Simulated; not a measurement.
Initial-state core-level shifts of the radon ion Rn+ when its valence configuration changes from [Hg] 6p5. All-electron calculation, Dirac Kohn-Sham, PBEsol, spin-unpolarised, spherical densities, finite nucleus; open shells fill j = l - 1/2 first; Fermi nuclear charge, rms radius 5.6915 fm. Program: a radial shooting solver on a logarithmic mesh with Libxc functionals. Shifts are changes of the shell-averaged eigenvalues in eV (positive: less bound); the change of the density at the nucleus, which sets a Mossbauer isomer shift, is in e/bohr^3, on a base of 3.755e+06.

valence                          2s       3s       3d       5s  density at nucleus
[Xe] 4f14 5d9 6s2 6p6        -7.558   -7.390   -7.435   -6.438              +139.1
[Xe] 4f13.5 5d10 6s2 6p5.5  -12.740  -13.973  -13.881   -5.861              +238.2
[Xe] 4f14 5d9.5 6s1.5 6p6    -4.764   -4.686   -4.707   -4.195              -211.1
[Xe] 4f14 5d10 6s1.5 6p5.5   -1.012   -1.016   -1.014   -0.989              -270.0
[Xe] 4f13.5 5d9.5 6s2 6p6   -16.566  -17.710  -17.642   -9.098              +308.8
[Xe] 4f14 5d10 6s1 6p6       -2.009   -2.017   -2.013   -1.963              -546.7
[Xe] 4f13 5d10 6s2 6p6      -25.685  -28.164  -27.982  -11.743              +480.6

Run times: 8 timed runs behind this needed 0.18 s of wall time each, on one thread (processor not recorded).
